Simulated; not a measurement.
Reaction (isomerisation): `C#C[CH](F)[SnH3]` → `C=C=[C](F)[SnH3]`

Calculated with an electronic-structure code (gas phase, PBE0-D4/def2-TZVP geometries, no zero-point term in ΔE). CCSD(T)/CBS is the MP2 limit (def2-TZVPP, def2-QZVPP) plus CCSD(T) − MP2 in def2-TZVPP, frozen cores. DFT in def2-TZVPP. B3LYP here is the variant with VWN-RPA as its local correlation; programs differ in this. Elements past krypton have def2 core potentials. For Sn outer-core shells are correlated without core-valence functions, which leaves a few kJ/mol of doubt a bond.

```tsv
level	ΔE (kcal/mol)	difference from CCSD(T)/CBS
PBE-D4	-8.2	-5.0
r2SCAN-D4	-7.3	-4.1
PBE0-D4	-6.8	-3.6
B3LYP-D4	-6.5	-3.3
ωB97X-V	-5.0	-1.8
ωB97M-V	-4.9	-1.7
B2PLYP	-4.2	-1.0
PBE	-8.3	-5.1
r2SCAN	-7.3	-4.1
PBE0	-6.9	-3.7
B3LYP	-6.6	-3.4
HF/def2-TZVPP	-3.1	0.1
MP2/def2-TZVPP	-0.7	2.5
SCS-MP2/def2-TZVPP	-1.2	2.0
CCSD/def2-TZVPP	-3.3	-0.1
CCSD(T)/def2-TZVPP	-3.9	-0.7
HF/def2-QZVPP	-3.2	0.0
MP2/def2-QZVPP	-0.4	2.8
SCS-MP2/def2-QZVPP	-0.9	2.3
HF/CBS(def2)	-3.2	0.0
MP2/CBS(def2)	-0.1	3.1
CCSD/CBS(def2)	-2.7	0.5
CCSD(T)/CBS	-3.2	0
```

Largest T1 diagnostic among the species: 0.014.

From PBE to PBE0 (25 % exact exchange), in def2-TZVPP and without D4, ΔE moves by +1.3 kcal/mol.

CCSD(T)/CBS has its own doubt, a few kJ/mol and more with outer-core shells, so smaller differences from it don't rank the levels.

Wall-clock times of runs on species here (10 atoms): PBE-D4/def2-TZVPP single point (2 runs), 1 to 1.1 s each; B3LYP-D4/def2-TZVPP single point (2 runs), 1.9 to 2.4 s each; wB97M-V/def2-TZVPP single point (2 runs), 4 to 4.1 s each; CCSD(T)/def2-TZVPP single point (2 runs), 64 to 67 s each. They ran on 4 threads of AMD EPYC 9R45. The hosts were shared with other jobs. The program was a development build.
